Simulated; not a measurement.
The mean radii <r> (bohr) of the occupied orbitals of an atom or ion are listed with their occupations. All-electron calculation, Dirac Kohn-Sham, PBEsol, spin-unpolarised, spherical densities, point nucleus. Program: a radial shooting solver on a logarithmic mesh with Libxc functionals.

orbital  occ.      <r>
1s1/2       2  0.01409
2s1/2       2  0.05843
2p1/2       2  0.04746
2p3/2       4  0.05742
3s1/2       2   0.1521
3p1/2       2   0.1430
3p3/2       4   0.1610
3d3/2       4   0.1390
3d5/2       6   0.1444
4s1/2       2   0.3315
4p1/2       2   0.3304
4p3/2       4   0.3665
4d3/2       4   0.3644
4d5/2       6   0.3754
4f5/2       6   0.3677
4f7/2       8   0.3732
5s1/2       2   0.6981
5p1/2       2   0.7291
5p3/2       4   0.8090
5d3/2       4   0.9170
5d5/2       6   0.9460
6s1/2       2    1.546
6p1/2       2    1.723
6p3/2       4    1.931
5f5/2       1    1.566

Name the element and its charge. Open shells, if any, fill j = l - 1/2 first.

Answer. Z = 90, thorium, charge +3: Th3+ in [Rn] 5f1. The 1s radius gives Z: for a bare nucleus <r> = (2 gamma + 1)/(2Z) with gamma = sqrt(1 - (Z/c)^2), 0.01393 bohr for Z = 90, and screening makes it slightly larger (0.01409 here). The occupations add up to 87, and the charge is Z minus that.

Time and hardware: the run behind this needed 0.23 s on one thread (processor not recorded).
